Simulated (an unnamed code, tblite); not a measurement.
Cost and result up the ladder for Ti(NMeEt)F3 (C₃H₈F₃NTi) (16 atoms). Charge 0, multiplicity 1. Geometry: PBE0-D4/def2-SVP.

```xyz
16

Ti   -0.8713   -1.8454    0.0691
N    -0.0800   -0.2504    0.5016
C    -0.4211    0.6479    1.5743
C     0.9821    0.1523   -0.4043
C     0.5767    1.2429   -1.3840
H     0.4523    0.8361    2.2261
H    -0.7797    1.6238    1.2006
H    -1.2196    0.2122    2.1921
H     1.8617    0.4630    0.1921
H     1.3154   -0.7399   -0.9666
H     1.4147    1.4927   -2.0519
H    -0.2686    0.9031   -2.0010
H     0.2776    2.1661   -0.8652
F    -1.5098   -1.6773   -1.5584
F    -2.1097   -2.1520    1.2590
F     0.3792   -3.0751    0.0166
```

The unnamed code on 4 threads of Arm Neoverse V2 on a shared host; xTB runs through tblite. Times are rough, summed over both states, and most runs start from the orbitals of an earlier one. PBE0-D4/def2-TZVP serves as the yardstick here, not as an exact answer. The other state is a doublet.

The xTB rows come from tblite.

Raw xTB energies of ions are shifted by several eV.

```json
{"level": "GFN1-xTB", "functions": "53", "vertical IE (eV)": "14.70", "difference from PBE0-D4/def2-TZVP (eV)": "5.53"}
{"level": "GFN2-xTB", "functions": "45", "vertical IE (eV)": "13.48", "difference from PBE0-D4/def2-TZVP (eV)": "4.32"}
{"level": "r2SCAN-D4/def2-TZVP", "functions": "310", "vertical IE (eV)": "9.00", "difference from PBE0-D4/def2-TZVP (eV)": "-0.17"}
{"level": "PBE0-D4/def2-TZVP", "functions": "310", "vertical IE (eV)": "9.17", "difference from PBE0-D4/def2-TZVP (eV)": "0.00"}
{"level": "PBE-D4/def2-TZVP (with forces)", "functions": "310", "vertical IE (eV)": "8.98", "difference from PBE0-D4/def2-TZVP (eV)": "-0.18"}
```

(1) Estimate how long each takes.

## Answers

(1) PBE-D4/def2-TZVP (with forces) 17 s; PBE0-D4/def2-TZVP 33 s; r2SCAN-D4/def2-TZVP 33 s. On shared hardware such times vary by a factor of up to 3.
